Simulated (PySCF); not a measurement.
## C5H10Si

C5H10Si is a small molecule, neutral, singlet. The structure, one conformer, was relaxed in the gas phase by PBE0-D3(BJ)/def2-SVP. No frequency run checks that it is a minimum.

SMILES: C#C[Si](C)(C)C

Coordinates in Å:
```
C1     -1.096   -0.915   -1.251
Si2     0.019    0.003   -0.051
C3      0.166    1.812   -0.533
C4      1.712   -0.804    0.028
C5     -0.741   -0.086    1.633
C6     -1.225   -0.143    2.749
H7     -1.200   -1.972   -0.960
H8     -2.101   -0.469   -1.276
H9     -0.678   -0.880   -2.270
H10    -0.823    2.293   -0.558
H11     0.794    2.361    0.184
H12     0.620    1.910   -1.533
H13     2.200   -0.779   -0.960
H14     1.632   -1.856    0.343
H15     2.364   -0.283    0.745
H16    -1.657   -0.193    3.733
```

Shieldings: GIAO PBE0/pcSseg-1. Shifts are against computed references at the same level: C TMS (σ 184.4 ppm), H TMS (σ 31.27 ppm), Si TMS (σ 352.0 ppm). Core levels by delta-SCF with SCAN, pcX-2 on the ionised atom and pcseg-1 elsewhere, spin-free X2C (2p3/2 is the spin-free 2p value less a third of a first-order spin-orbit splitting); from the vacuum level, for chosen atoms.

Problem. Give the shieldings and core levels atom by atom.

Solution. 
```csv
atoms,bonded to,σ (ppm),δ (ppm),core level (eV)
C1 C3 C4,1 Si + 3 H,184.1,0.3,1s 289.95
Si2,4 C,371.0,-19.1,2p3/2 106.27
C5,1 C + 1 Si,91.8,92.6,-
C6,1 C + 1 H,82.7,101.7,1s 290.09
H7 H8 H9,1 C,31.10,0.16,-
H10 H11 H12,1 C,31.10,0.17,-
H13 H14 H15,1 C,31.10,0.17,-
H16,1 C,29.08,2.19,-
```

Values are those of this one static structure, with the three H of a rotating XH3 group averaged; atoms that internal rotation interchanges would show their mean in an NMR spectrum.

The core-hole state of C6 is spin-contaminated (⟨S²⟩ 0.85 against 0.75 for a pure doublet), so that value and differences from it are less sure.

Core levels of C5 are left out, their hole states being strongly spin-contaminated.

Problem. By CAM-B3LYP/def2-SVPD (TDDFT singlets, Tamm-Dancoff triplets, ionisation by delta-SCF), where does absorption start, and what does vertical ionisation take?

Solution. The first singlet with intensity lies at 6.33 eV (f 0.002); what lies below it is dark. The lowest singlet lies at 6.06 eV (f 0.000), the strongest of the first 6 at 7.71 eV (f 0.091), the lowest triplet at 4.97 eV; vertical ionisation takes 10.03 eV.

The 3 runs behind this took 3.1 min in all, one thread each of Arm Neoverse V1 on a shared host, launched as `OMP_NUM_THREADS=1 python cluster_run.py task.json out`.
